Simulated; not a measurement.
The numbers below are computed, except where a source is named.
Valence configurations of Ra+ (all share [Rn]). Level of theory: Dirac Kohn-Sham, PBE, spin-unpolarised, spherical densities, point nucleus; open shells fill j = l - 1/2 first (a radial shooting solver on a logarithmic mesh with Libxc functionals). Energies are relative to 7s1; eigenvalues in eV.

valence      E (eV)  e(5f5/2)  e(6d3/2)  e(7p1/2)  e(7s1/2)
7s1           0.000         -         -         -    -7.697
5f1           5.416    -2.307         -         -         -
7s0.5 7p0.5   1.284         -         -    -5.398    -7.971
6d1           1.458         -    -5.637         -         -
7p1           2.571         -         -    -5.659         -
5f0.5 7p0.5   3.946    -2.440         -    -5.331         -
6d0.5 7s0.5   0.713         -    -5.960         -    -7.418
6d0.5 7p0.5   1.966         -    -6.297    -5.182         -

NIST lists [Rn] 7s1 as the ground configuration; this level of theory agrees among the configurations tried. The energies are those of spherical spin-averaged densities, not of single terms.

Run times: 8 timed runs behind this needed 0.15 to 0.2 s of wall time each (median 0.17 s), on one thread (processor not recorded).
